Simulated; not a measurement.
Reactions of C$_{3}$H$_{5}$FO, SMILES `COC=CF`.

Program: an electronic-structure code. Geometries: PBE0-D4/def2-TZVP. ΔE: electronic, gas phase. CCSD(T)/CBS is the MP2 limit (def2-TZVPP, def2-QZVPP) plus CCSD(T) − MP2 in def2-TZVPP, frozen cores. This one scheme is used for every species, atoms too. Double bonds are as drawn, so ΔE can hold a change between cis and trans. Open shells (•) are unrestricted, without spin–orbit coupling. Spin–orbit coupling would lower the free atoms: a little for C, F, O. Bonds to Se are less sure, by a few kJ/mol each and by 10 to 20 or more in all where they break to atoms, as the def2 sets lack core-valence functions. Scalar relativity is left out up to krypton. One conformer a species, not always the lowest.

Problem. Order these by ΔE at CCSD(T)/CBS, lowest first. (Estimate.)
A. `CO/C=C/F` → `CC1(F)CO1`
B. `CO/C=C/F` + H₂Se → `CO/C=C\[SeH]` + H–F
C. `CO/C=C/F` → `C=CC(O)F`
D. `CO/C=C/F` → `[CH2]` (triplet) + `O/C=C\F`
E. `CO/C=C/F` + HCl → `CO/C=C/Cl` + H–F
F. `CO/C=C/F` → 3 C• + F• + 5 H• + O•
G. `CO/C=C/F` + `[AlH2][SH]` → `F/C=C/[S][AlH2]` + CH₃OH

Solution. C (-0.89 eV), B (-0.59 eV), A (-0.46 eV), E (-0.28 eV), G (-0.11 eV), D (+3.94 eV), F (+41.40 eV).

Largest T1 diagnostic: 0.013, for `O/C=C\F`.

Wall-clock times of runs on species here (2 to 11 atoms): PBE0-D4/def2-TZVPP single point (13 runs), 0.15 to 2.8 s each; CCSD(T)/def2-TZVPP single point (13 runs), 0.25 s to 2.6 min each. They ran on 2 to 4 threads of various AMD EPYC, Arm Neoverse and Intel Xeon processors (where recorded). Some hosts were shared with other jobs. The program was a development build.
